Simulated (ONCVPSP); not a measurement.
Configuration tests for polonium (Po) (ONCV)

polonium (Po), optimised norm-conserving Vanderbilt (ONCV), made with ONCVPSP 4.0.1 (PBE, fully relativistic). Core [Xe] 4f14, reference 5d10 6s2 6p2 (charge +2). Waves: 6s: rc 1.45 bohr, ncon 3, nbas 8, qcut 4.1 1/bohr, local; 6p: rc 2.25 bohr, ncon 3, nbas 8, qcut 4.4 1/bohr, 1 projector; 5d: rc 1.65 bohr, ncon 3, nbas 8, qcut 8.6 1/bohr, 3 projectors, debl 1.5 Ha. Local part: the s channel. Core correction: Teter function, parameters optimised by the program.

Open shells are filled in proportion to 2j + 1.

In the d channel the program set the typed energies aside and used -1.835, 0.250, 1.750 Ha (j = l + 1/2; the other j can differ).

Energies are relative to the spin-unpolarised reference configuration 5d10 6s2 6p2; without spin polarisation the order of configurations can differ from experiment.

| valence configuration | charge | ΔE all-electron (eV) | error AE − PS (meV) |
| --- | --- | --- | --- |
| 5d10 6s2 6p4 | 0 | -26.584 | -69 |
| 5d10 6s2 6p3 | +1 | -17.197 | -27 |
| 5d10 6s2 6p1 | +3 | 25.749 | -59 |
| 5d10 6s2 6p3.5 | +0.5 | -22.812 | -50 |

Time and hardware: the ONCVPSP run behind this took 9.9 s (wall time) on one thread (processor not recorded). The command was `oncvpspr.x < Po.dat > Po.out`.
